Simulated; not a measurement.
Values are calculated unless marked as measured or tabulated.
Initial-state core-level shifts of the californium ion Cf2+ when its valence configuration changes from [Rn] 5f10. Code: a radial shooting solver on a logarithmic mesh with Libxc functionals. Model: Dirac Kohn-Sham, PBE, spin-unpolarised, spherical densities, finite nucleus; open shells fill j = l - 1/2 first; Fermi nuclear charge, rms radius 5.84 fm (estimated from 0.836 A^(1/3) + 0.57 fm). Shifts are changes of the shell-averaged eigenvalues in eV (positive: less bound); the change of the density at the nucleus, which sets a Mossbauer isomer shift, is in e/bohr^3, on a base of 1.028e+07.

[
 {"valence": "5f8 7p2", "2s": "-16.263", "3d": "-16.914", "4d": "-16.842", "4f": "-16.912", "density at nucleus": "+462"},
 {"valence": "5f9 7p1", "2s": "-7.779", "3d": "-8.071", "4d": "-8.056", "4f": "-8.086", "density at nucleus": "+207"},
 {"valence": "5f9 6d1", "2s": "-4.946", "3d": "-5.270", "4d": "-5.262", "4f": "-5.297", "density at nucleus": "+145"},
 {"valence": "5f9.5 7p0.5", "2s": "-3.787", "3d": "-3.924", "4d": "-3.922", "4f": "-3.935", "density at nucleus": "+97"},
 {"valence": "5f9.5 7s0.5", "2s": "-3.273", "3d": "-3.413", "4d": "-3.409", "4f": "-3.423", "density at nucleus": "+257"},
 {"valence": "5f9 7s1", "2s": "-6.765", "3d": "-7.060", "4d": "-7.042", "4f": "-7.073", "density at nucleus": "+544"},
 {"valence": "5f8 7s1 7p1", "2s": "-15.295", "3d": "-15.946", "4d": "-15.872", "4f": "-15.942", "density at nucleus": "+843"},
 {"valence": "5f8 7s2", "2s": "-14.308", "3d": "-14.959", "4d": "-14.882", "4f": "-14.953", "density at nucleus": "+1213"},
 {"valence": "5f9.5 6d0.5", "2s": "-2.421", "3d": "-2.575", "4d": "-2.575", "4f": "-2.591", "density at nucleus": "+70"}
]

Run times: 10 timed runs behind this needed 0.23 to 0.27 s of wall time each (median 0.24 s), on one thread (processor not recorded).
